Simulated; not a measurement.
Values are calculated unless marked as measured or tabulated.
Q: The mean radii <r> (bohr) of the occupied orbitals of an atom or ion are listed with their occupations. Level of theory: scalar-relativistic Kohn-Sham, PBE, spin-polarised, spherical densities, point nucleus (a radial shooting solver on a logarithmic mesh with Libxc functionals).

| orbital | occ. | <r> |
|---|---|---|
| 1s up | 1 | 0.01119 |
| 1s down | 1 | 0.01119 |
| 2s up | 1 | 0.04696 |
| 2s down | 1 | 0.04696 |
| 2p up | 3 | 0.04577 |
| 2p down | 3 | 0.04577 |
| 3s up | 1 | 0.1218 |
| 3s down | 1 | 0.1218 |
| 3p up | 3 | 0.1295 |
| 3p down | 3 | 0.1295 |
| 3d up | 5 | 0.1187 |
| 3d down | 5 | 0.1187 |
| 4s up | 1 | 0.2609 |
| 4s down | 1 | 0.2609 |
| 4p up | 3 | 0.2876 |
| 4p down | 3 | 0.2876 |
| 4d up | 5 | 0.2969 |
| 4d down | 5 | 0.2969 |
| 4f up | 7 | 0.2851 |
| 4f down | 7 | 0.2851 |
| 5s up | 1 | 0.5242 |
| 5s down | 1 | 0.5242 |
| 5p up | 3 | 0.5999 |
| 5p down | 3 | 0.5997 |
| 5d up | 5 | 0.6880 |
| 5d down | 5 | 0.6873 |
| 6s up | 1 | 1.129 |
| 6p up | 3 | 1.420 |
| 6p down | 3 | 1.421 |
| 5f up | 7 | 0.9245 |
| 5f down | 7 | 0.9208 |
| 7s up | 1 | 2.740 |
| 7s down | 1 | 2.769 |
| 6d up | 1 | 2.126 |

Name the element and its charge. Open shells, if any, are filled with parallel spins first.

A: Z = 104, rutherfordium, charge +2: Rf2+ in [Xe] 4f14 5d10 5f14 6s1 6p6 7s2 6d1. The 1s radius gives Z: for a bare nucleus <r> = (2 gamma + 1)/(2Z) with gamma = sqrt(1 - (Z/c)^2), 0.01107 bohr for Z = 104, and screening makes it slightly larger (0.01119 here). The occupations add up to 102, and the charge is Z minus that.

The calculation behind this needed 0.32 s (wall time) on one thread (processor not recorded).
